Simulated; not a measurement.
Consider the formal exchange of groups at the Al–C bond: `[CH3][AlH][C]1(O)BC1` + `FCF` → `[CH3][AlH][CH2]F` + `OC1(F)BC1`.

Gas-phase electronic energies from the program, PBE0-D4/def2-TZVP geometries. CCSD(T)/CBS adds triple-zeta CCSD(T) − MP2 to the extrapolated MP2 energy (def2 sets, frozen cores). This one scheme is used for every species. Functionals use def2-TZVPP. Each species was taken in one conformer, which may not be the lowest.

| level | ΔE (kJ/mol) |
| --- | --- |
| PBE-D4 | 56.7 |
| r2SCAN-D4 | 56.1 |
| PBE | 51.9 |
| SCS-MP2/def2-TZVPP | 54.2 |
| CCSD/def2-TZVPP | 47.8 |
| MP2/def2-QZVPP | 62.5 |
| MP2/CBS(def2) | 61.2 |
| CCSD/CBS(def2) | 45.2 |

(1) What does CCSD(T)/CBS give? (An estimate is asked.)

Largest T1 diagnostic among the species: 0.014.

Answers

(1) The program gave: +53.4 kJ/mol. The listed levels differ from it by 3.3, 2.7, -1.5, 0.8, -5.6, 9.1, 7.8, -8.2 kJ/mol.

In def2-TZVPP, CCSD(T) changes the Hartree–Fock value by +34.1 kJ/mol (the triples alone add +8.1 kJ/mol) and MP2 changes it by +42.0 kJ/mol. The D4 term adds +7.6 kJ/mol with B3LYP and +4.3 kJ/mol with PBE0; it sums over pairs of atoms, weighted by their polarisabilities, and B3LYP, whose exchange is more repulsive, gets the larger term.

B3LYP here is the variant with VWN-RPA as its local correlation; programs differ in this.

CCSD(T)/CBS has its own doubt, a few kJ/mol and more with outer-core shells, so smaller differences from it don't rank the levels.

Wall times of runs on species here (5 to 14 atoms): PBE-D4/def2-TZVPP single point (4 runs), 0.5 to 3.1 s each on 2 to 4 threads; PBE0-D4/def2-TZVP vibrational analysis (3 runs), 7 s to 2.3 min each on 2 threads. They ran on various AMD EPYC, Arm Neoverse and Intel Xeon processors (where recorded). Some hosts were shared, and the program was a development build.
